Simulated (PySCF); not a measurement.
Gas-phase reaction: Sn(CH3)4 + 2 C2H5F = SnH2F2 + 4 H + 2 C4H8 (trans-2-butene)

Method: PySCF energies plus ideal-gas RRHO corrections (1 bar). † marks an energy on the PBE0/def2-TZVP geometry and frequencies; other levels use their own. MP2 freezes the core. Open shells (unrestricted): H (multiplicity 2); the rest are closed-shell singlets. Sn: scalar-relativistic def2 core potential, no spin-orbit coupling. SnH2F2: computed as isolated molecules; such fragments, hydroxides, amides, oligomers or adducts are transient or little studied in the gas. MP2 isn't extrapolated to the basis-set limit; its ΔH°(298 K) is 827.3 kJ in def2-SVP and 909.5 kJ in def2-TZVPP. The harmonic model lacks anharmonicity and excited electronic states, which grow with temperature; levels with a mode under 35 cm⁻¹ are left out. Internal rotation in Sn(CH3)4, C2H5F, C4H8 (trans-2-butene) is treated as a harmonic vibration of one conformer, which makes the entropy rough.

```
level               ΔE electronic, kJ  ΔH°(298 K), kJ  ΔS°(298 K), J/K  ΔG°(1200 K), kJ
------------------  -----------------  --------------  ---------------  ---------------
BLYP/def2-TZVP†                   982             877              396              371
HF/def2-TZVP†                     802             697              396              191
MP2/def2-SVP†                     932             827              396              321
PBE0/def2-TZVP                   1019             914              396              408
LDA/def2-TZVP†                   1119            1014              396              508
ωB97M-V/def2-TZVP†               1039             934              396              428
ωB97X-V/def2-TZVP†               1042             937              396              431
```
ΔH° is lowest at HF/def2-TZVP† and highest at LDA/def2-TZVP†. No reference value is set beside these.
